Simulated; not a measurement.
Reaction (ligand exchange at the Si–C bond): `CC(F)[SiH3]` + `N[AsH2]` → `[SiH3]N[AsH2]` + `CCF`

Calculated with an electronic-structure code (gas phase, PBE0-D4/def2-TZVP geometries, no zero-point term in ΔE). CBS: MP2 limit from def2 TZ/QZ plus the TZ coupled-cluster correction, frozen cores. DFT in def2-TZVPP. For As outer-core shells are correlated without core-valence functions, which leaves a few kJ/mol of doubt a bond. Scalar relativity is left out up to krypton.

CCSD(T)/CBS gives -0.84 eV.

(1) Another level gave -0.89 eV. Which?
A. revPBE/def2-TZVPP
B. B2PLYP/def2-TZVPP
C. MP2/def2-TZVPP
D. PBE0-D4/def2-TZVPP

Largest T1 diagnostic among the species: 0.011.

## Answers

(1) C. MP2/def2-TZVPP -0.89, revPBE -0.70, B2PLYP -0.85, PBE0-D4 -0.78 eV.

From PBE to PBE0 (25 % exact exchange), in def2-TZVPP and without D4, ΔE moves by −0.07 eV. Leaving LDA and LC-ωPBE aside and taking each functional with its dispersion term where it has one, the values, not all of them listed here, spread over 0.20 eV, from BHLYP-D4 to revPBE-D4. In def2-TZVPP, CCSD(T) changes the Hartree–Fock value by +0.13 eV (the triples alone add +0.02 eV) and MP2 changes it by +0.08 eV.

CCSD(T)/CBS has its own doubt, a few kJ/mol and more with outer-core shells, so smaller differences from it don't rank the levels.

Wall-clock times of runs on species here (6 to 11 atoms): revPBE-D4/def2-TZVPP single point (4 runs), 1.2 to 3 s each; PBE0-D4/def2-TZVP vibrational analysis (4 runs), 30 s to 3.2 min each. They ran on 2 threads of Arm Neoverse V1 or Intel Xeon Platinum 8375C (where recorded). Some hosts were shared, so the times are rough. The program was a development build.
